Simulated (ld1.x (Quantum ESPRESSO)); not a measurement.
## LDA (PZ) ultrasoft dataset for tin (Sn), scalar-relativistic all-electron reference.

Sn, ultrasoft, made with ld1.x (Quantum ESPRESSO) 7.5 (LDA (PZ), scalar-relativistic). Core [Ar] 3d10, reference 4s2 4p6 4d10 5s2 5p1.5 (charge +0.5). Waves: 4s (bound): rcut 1.05, rcutus 1.15 bohr; 5s (bound): rcut 1.05, rcutus 1.15 bohr; 4p (bound): rcut 1.35, rcutus 1.55 bohr; 5p (bound): rcut 1.35, rcutus 1.55 bohr; 4d (bound): rcut 1.50, rcutus 2.00 bohr; 4d channel at -1.45 Ry: rcut 1.50, rcutus 2.00 bohr. Local part: all-electron potential smoothed inside 1.25 bohr (lloc = -1). Core correction: a·sin(br)/r model core, default radius (core density twice the valence density). Augmentation charge: built from norm-conserving waves at rcut, not smoothed further.

All-electron outer shells of the reference configuration (LDA (PZ), scalar-relativistic, ld1.x):

```json
{"shell": "3p", "level (eV)": "-702.20", "outermost node (bohr)": "0.14", "outermost maximum (bohr)": "0.30"}
{"shell": "3d", "level (eV)": "-477.51", "outermost node (bohr)": "–", "outermost maximum (bohr)": "0.25"}
{"shell": "4s", "level (eV)": "-137.47", "outermost node (bohr)": "0.40", "outermost maximum (bohr)": "0.74"}
{"shell": "4p", "level (eV)": "-93.37", "outermost node (bohr)": "0.41", "outermost maximum (bohr)": "0.79"}
{"shell": "4d", "level (eV)": "-29.70", "outermost node (bohr)": "0.39", "outermost maximum (bohr)": "0.88"}
{"shell": "5s", "level (eV)": "-14.33", "outermost node (bohr)": "0.98", "outermost maximum (bohr)": "1.99"}
{"shell": "5p", "level (eV)": "-7.05", "outermost node (bohr)": "1.09", "outermost maximum (bohr)": "2.46"}
```

Calculated quality:

| Item | Value |
| --- | --- |
| Largest excitation error | +5161 meV (all-electron minus pseudo) for 4s2 4p6 4d10 5s1 5p0, out of 7 test configurations |
| Lowest eigenvalue of the overlap operator | -0.65 (d channel); it is negative, so in a basis up to 400 Ry S is not positive definite and the file is unfit for use |

A Bessel basis up to 400 Ry misses an occupied level by 1.57 Ry, so cutoffs and ghosts were not judged. Its overlap operator is not positive definite in a basis up to 400 Ry (lowest eigenvalue p -0.23, d -0.65), so the file is unfit for use: the generalised eigenproblem breaks down once the basis is large enough, and its test numbers describe a broken file. The potential misses its own reference levels by up to 1.4 eV, so it is not fit for use.

Generation and tests took about 13 s on one core of a shared server CPU.
